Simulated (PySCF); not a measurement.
Computed with PBE-D3(BJ)/def2-TZVP // B3LYP-D3(BJ)/def2-SVP in PySCF. Isolated molecules, 0 K electronic values unless said otherwise. Delta-SCF ions had no search for a lower state. Excitations are Tamm–Dancoff values on a coarser integration grid. The basis has no diffuse functions, so Rydberg states are missing or too high.

Reference species (SMILES): `N#CC1=CC=C[SiH2]1` (neutral, multiplicity 1).

- S1 excitation (TDA): 4.12 eV
- vertical ionisation energy (Delta-SCF): 9.09 eV
- HOMO–LUMO gap: 2.88 eV

Changed species: `N#C[SiH]1C=CC=C1`.

### Question
Give the shifts of the S1 excitation (TDA), vertical ionisation energy (Delta-SCF) and HOMO–LUMO gap.

### Answer
the S1 excitation (TDA) increases by 0.15 eV, to 4.27 eV; the vertical ionisation energy (Delta-SCF) increases by 0.15 eV, to 9.24 eV; the HOMO–LUMO gap increases by 0.34 eV, to 3.22 eV.
